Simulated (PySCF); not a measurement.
## A single-point calculation

[RaF3]− (singlet). PySCF 2.14.0, RKS CAM-B3LYP, Ra CRENBL with ECP78, F def2-SVP; non-relativistic Hamiltonian with scalar-relativistic core potentials where named; density fitting; no spin-orbit coupling. Purpose: singlet excitations, Tamm-Dancoff CAM-B3LYP.

```python
mol = gto.M(atom='''
Ra     0.00000     0.00000    -0.25086
F      2.35205     0.00002     0.31261
F     -1.17604     2.03693     0.31261
F     -1.17601    -2.03694     0.31261''',
    basis={'Ra': 'CRENBL', 'F': 'def2-SVP'},
    ecp={'Ra': 'CRENBL'},
    charge=-1, spin=0)
mf = dft.RKS(mol, xc='CAMB3LYP')
mf.grids.atom_grid = (50, 194)
mf = mf.density_fit()  # fitting sets: Ra AutoAux, F def2-universal-JKFIT
mf.conv_tol = 1e-08; mf.max_cycle = 55
mf.kernel(dm0)  # dm0: converged density of the relaxed state
td = mf.TDA(); td.nstates = 8; td.kernel()
```

Run from Python with OMP_NUM_THREADS=2; the lines above give its settings. Where DIIS fails, smearing, a level shift and second-order steps follow.
It took 14 s on 2 threads of Intel(R) Xeon(R) Platinum 8375C CPU @ 2.90GHz (Ice Lake), on a shared host, from an already converged density.

**Question.** Where do the frontier levels lie, over both spins?

**Answer.** HOMO -4.23 eV, LUMO 2.81 eV. 

**Question.** What are the Mulliken charges and spins?

**Answer.** 
| atom | charge (e) | spin (e) |
| --- | --- | --- |
| Ra1 | 0.862 | 0.000 |
| F2 | -0.621 | 0.000 |
| F3 | -0.621 | 0.000 |
| F4 | -0.621 | 0.000 |

**Question.** Which singlet excitations follow (Tamm-Dancoff, 8 states)?

**Answer.** 
```csv
state,eV,oscillator strength
1,4.64,0.0010
2,4.64,0.0010
3,4.95,0.0000
4,5.03,0.0396
5,5.19,0.0181
6,5.19,0.0176
7,5.34,0.0512
8,5.34,0.0507
```
For an anion in a basis without diffuse functions, states above the detachment energy aren't bound: they are resonances at best, or continuum confined by the basis.

The geometry was relaxed with TPSS (Ra CRENBL with ECP78, F def2-SVP).
